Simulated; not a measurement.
Results of a calculation; reference values are marked as such.
Valence configurations of neutral copernicium (all share [Rn]). Level of theory: Dirac Kohn-Sham, PBE, spin-unpolarised, spherical densities, finite nucleus; open shells are shared between the two j in proportion to 2j + 1; Fermi nuclear charge, rms radius 6.07 fm (estimated from 0.836 A^(1/3) + 0.57 fm) (a radial shooting solver on a logarithmic mesh with Libxc functionals). Order these by energy: 5f14 6d10 7s1 7p1; 5f13.5 6d9 7s2 7p1.5; 5f13 6d10 7s2 7p1; 5f14 6d8 7s2 7p2; 5f13.5 6d10 7s2 7p0.5; 5f14 6d10 7s1.5 7p0.5; 5f14 6d9 7s2 7p1; 5f13.5 6d10 7s1 7p1.5; 5f14 6d10 7s2.

Answer. From the lowest, in eV above it: 5f14 6d10 7s2 0.000; 5f14 6d10 7s1.5 7p0.5 4.090; 5f14 6d9 7s2 7p1 7.968; 5f14 6d10 7s1 7p1 8.374; 5f14 6d8 7s2 7p2 17.999; 5f13.5 6d10 7s2 7p0.5 36.255; 5f13.5 6d10 7s1 7p1.5 45.307; 5f13.5 6d9 7s2 7p1.5 45.782; 5f13 6d10 7s2 7p1 74.909. A standard periodic table (an extrapolation for this element) lists [Rn] 5f14 6d10 7s2 as the ground configuration; this level of theory agrees among the configurations tried. The energies are those of spherical spin-averaged densities, not of single terms.

Time and hardware: 9 timed runs behind this took 0.28 to 0.3 s of wall time each (median 0.29 s), on one thread (processor not recorded).
